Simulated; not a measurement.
A set of 12 reactions (ligand exchange), with CCSD(T)/CBS values in kJ/mol:

```
                                                               reaction      ΔE
                       `C[O][AlH][NH2]` + H₂Se → `C[O][AlH][SeH]` + NH₃   -34.7
      `[CH3][W](=[O])(=[S])[Cl]` + H–F → `[O]=[W]([F])(=[S])[Cl]` + CH₄  -114.1
                                  `CC[SiH2]F` + NH₃ → `N[SiH2]F` + `CC`   -73.0
`O[SiH](O)S[SiH](O)F` + `O[SiH2]S` → `O[SiH2]S[SiH](O)O` + `O[SiH](F)S`     2.6
                  `[SiH3]S[SiH2]Cl` + `CCN` → `CCN[SiH2]Cl` + `[SiH3]S`     0.2
                     `C[SiH2][SiH2]Br` + `BS` → `BS[SiH2][SiH2]C` + HBr    42.5
        `[SiH3]N[SiH2]O[SiH3]` + `C=N` → `C=N[SiH2]O[SiH3]` + `N[SiH3]`    28.7
                                     `CC[Si]N` + HBr → `N[Si]Br` + `CC`  -150.8
      `[NH2][W](=[O])(=[O])[Cl]` + H–F → `[O]=[W](=[O])([F])[Cl]` + NH₃   -29.5
                              `CB1B[SiH2]1` + NH₃ → `NB1B[SiH2]1` + CH₄   -98.8
                   `[CH3][In]([F])[F]` + HBr → `[F][In]([F])[Br]` + CH₄  -120.4
                                      `BB1CO1` + `BS` → `BSB` + `B1CO1`   -71.4
```

Computed with an electronic-structure code on PBE0-D4/def2-TZVP structures; ΔE is electronic, products minus reactants. CBS: MP2 limit from def2 TZ/QZ plus the TZ coupled-cluster correction, frozen cores. This one scheme is used for every species. DFT in def2-TZVPP. B3LYP here is the variant with VWN-RPA as its local correlation; programs differ in this. Elements past krypton have def2 core potentials. For Br, In, Se, W outer-core shells are correlated without core-valence functions, which leaves a few kJ/mol of doubt a bond. Scalar relativity is left out up to krypton. One conformer a species, not always the lowest.

(1) Give the mean, mean absolute and largest difference (level minus CCSD(T)/CBS, kJ/mol) for: PBE-D4, r2SCAN-D4, PBE0-D4, B3LYP-D4, r2SCAN, PBE0, B3LYP, MP2/def2-TZVPP, CCSD/def2-TZVPP, HF/def2-QZVPP, SCS-MP2/def2-QZVPP, HF/CBS(def2), MP2/CBS(def2), CCSD/CBS(def2). (Best estimate.)

The largest T1 diagnostic in the set is 0.023, for `[CH3][W](=[O])(=[S])[Cl]` (customary mark 0.02).

CCSD(T)/CBS is a level of theory with its own doubt, and the functionals carry their triple-zeta basis error, so these figures describe this set and don't rank the functionals.

## Answers

(1) Computed: 
```tsv
level	mean	mean absolute	largest
PBE-D4	-1.2	6.6	-18.1
r2SCAN-D4	-4.1	6.5	-26.0
PBE0-D4	-1.3	4.2	-9.6
B3LYP-D4	-3.8	6.2	-20.2
r2SCAN	-4.4	7.1	-27.3
PBE0	-2.2	4.9	-14.0
B3LYP	-5.4	9.7	-27.8
MP2/def2-TZVPP	-0.9	1.9	-7.0
CCSD/def2-TZVPP	-0.2	2.7	-5.7
HF/def2-QZVPP	-9.1	13.1	-27.2
SCS-MP2/def2-QZVPP	-2.2	3.1	-5.5
HF/CBS(def2)	-9.1	13.1	-27.2
MP2/CBS(def2)	-1.0	2.6	-8.9
CCSD/CBS(def2)	-0.3	1.5	3.0
```

Wall times of runs on species here (2 to 14 atoms): PBE-D4/def2-TZVPP single point (38 runs), 0.2 to 7 s each on 2 to 4 threads, plus one NVIDIA H100 GPU for 3 of the runs; r2SCAN-D4/def2-TZVPP single point (38 runs), 0.5 to 10 s each on 2 to 4 threads, plus one NVIDIA H100 GPU for 3 of the runs; MP2/def2-QZVPP single point (27 runs), 4.5 to 43 s each on 2 to 4 threads, plus one NVIDIA H100 GPU for 3 of the runs; PBE0-D4/def2-TZVP vibrational analysis (30 runs), 1.2 s to 4.2 min each on 2 to 4 threads, plus one NVIDIA H100 GPU for one of the runs. They ran on various AMD EPYC, Arm Neoverse and Intel Xeon processors (where recorded). Some hosts and some GPUs were shared with other jobs. The program was a development build.
